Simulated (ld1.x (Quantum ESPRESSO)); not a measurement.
The numbers below are computed, except where a source is named.
# Hardness and transferability of assorted potentials

Generated with ld1.x 7.5 (TM, RRKJ, ultrasoft, PAW), atompaw 4.2 or ONCVPSP 4.0.1. The cutoff is in Ry: for ld1.x and atompaw files where the sum of valence levels is converged to 10 mRy in a Bessel basis, for ONCV files where the hardest occupied wave has 1 mHa per electron of residual kinetic energy. The error is the largest all-electron minus pseudo excitation energy over each file’s own four to seven test configurations (ionisations up to +4, promotions, holes and added fractions of an electron), all of which were solved. The labels leave out finer settings (local radius, basis sizes, second energies), which also bear on the numbers. Spin-polarised tests are not counted. The rows are a selection from randomly drawn settings: files with unsolved tests, undetermined cutoffs or missed reference levels are left out.

A true bound ghost makes a file unfit for plane-wave use even where its test errors are small: the radial tests pick states by their node count and pass the ghost by.

| element | potential | cutoff (Ry) | largest error (meV) | bound ghosts |
| --- | --- | --- | --- | --- |
| C | RRKJ, LDA (PZ), scalar-relativistic, rc 1.00/1.95/1.55 (spd), local s, core correction no, reference 2s2 2p1 | 40 | +471 | none |
| Rn | TM, revPBE, scalar-relativistic, rc 1.55/1.65/1.60 (spd), local smoothed, core correction yes, reference 6s2 6p6 | 60 | -563 | s, d, p |

Question: Fill in the row for Tc: TM, PBE, scalar-relativistic, rc 1.95/3.75/2.05 (spd), local s, core correction yes, reference 4d5 5s2 5p0.

Answer: cutoff 40 Ry, largest error -275 meV, bound ghosts: none.

Question: Fill in the row for Tc: PAW, PBE, scalar-relativistic, rc 2.60/3.05/1.75 (spd), local smoothed, core correction yes, reference 4d5 5s2 5p0.

Answer: cutoff 35 Ry, largest error -897 meV, bound ghosts: s, p.

Question: Fill in the row for S: PAW, PBE, scalar-relativistic, rc 1.40/1.65 (sp), local smoothed, core correction yes, reference 3s2 3p2.

Answer: cutoff 21 Ry, largest error -51 meV, bound ghosts: none.

Timing: 5 timed runs behind this took 0.77 to 2 s of wall time each (median 1.6 s), on one thread (processor not recorded).
